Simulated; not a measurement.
Relaxed structures of C2H5OSi (charge +1), singlet (PBE0-D4/def2-TZVP; forces vanish, vibrations not checked; lower isomers may exist, and structures with a doubtful reference or unclear bonds are left out; Å). Computed with an electronic-structure code (basis: def2-TZVPP); correlated methods freeze the cores.

Task: Rank them by CCSD(T) energy, lowest first, and give each one's height above the lowest. Links in brackets join atoms within 1.22 times the sum of their covalent radii (1.1 for two metals). (Judge from chemistry; the value comes from the calculation.)
A.
C₂H₅OSi ([OH2][SiH]1[CH][CH]1), total charge +1
```
9
angstrom
C -0.1911 1.0549 0.4675
Si 0.2985 -0.3692 -0.4388
C 0.8909 0.4417 1.0038
O -0.7160 -1.8580 -0.0999
H -0.7701 1.9394 0.7023
H -1.1981 -1.9864 0.7313
H 0.7482 -0.7508 -1.7806
H 1.5420 0.6286 1.8487
H -0.8249 -2.6079 -0.7044
```
B.
C₂H₅OSi ([CH3][SiH][C][OH]), total charge +1
```
9
angstrom
C -1.0231 1.7503 -0.1801
Si 0.2252 0.4403 -0.4942
C 0.2978 -0.9355 0.5305
O 0.6177 -1.7457 1.4053
H -1.7906 1.7156 -0.9575
H -0.5259 2.7237 -0.2171
H 0.9894 0.1637 -1.7204
H -1.4839 1.6207 0.7998
H 0.1019 -2.5840 1.4024
```
C.
C₂H₅OSi ([CH2][SiH][CH][OH]), total charge +1
```
9
angstrom
C -0.8631 1.5094 -0.3095
Si 0.5267 0.5518 -0.6561
C 0.5649 -1.0605 0.2442
O -0.3739 -1.3994 1.0436
H -1.6244 1.1601 0.3816
H -1.0453 2.4841 -0.7511
H 1.6758 0.7923 -1.5345
H 1.3905 -1.7685 0.1184
H -0.2512 -2.2692 1.4634
```
D.
C₂H₅OSi ([CH2][CH][SiH][OH]), total charge +1
```
9
angstrom
C -0.5318 -1.1262 0.9910
Si 0.5555 0.6659 -0.7427
C 0.4993 -0.8659 0.1713
O -0.6504 1.6649 -0.5304
H -1.3560 -0.4333 1.1300
H -0.7702 2.5260 -0.9456
H 1.6317 1.0565 -1.6665
H 1.3121 -1.5772 0.0502
H -0.5787 -2.0543 1.5531
```

Result: By the calculation: D (0.000 eV), A (1.486 eV), C (2.842 eV), B (3.080 eV). Heights count from the lowest.

No T1 diagnostic of these runs exceeds 0.023. The restricted Hartree–Fock reference is unstable towards an unrestricted one at one or more of these structures. A large double-excitation amplitude points to some diradical character; no triplet was computed.

For scale, one of the runs: CCSD(T)/def2-TZVPP, 205 basis functions, launched by `dft run in.yaml --threads 2 --pin off --events-out ev --progress --plain --max-ram 4352MiB`. Hardware: 2 CPU threads of an Arm Neoverse V1, shared host. Wall time 78 s; peak host memory 2.6 GiB.
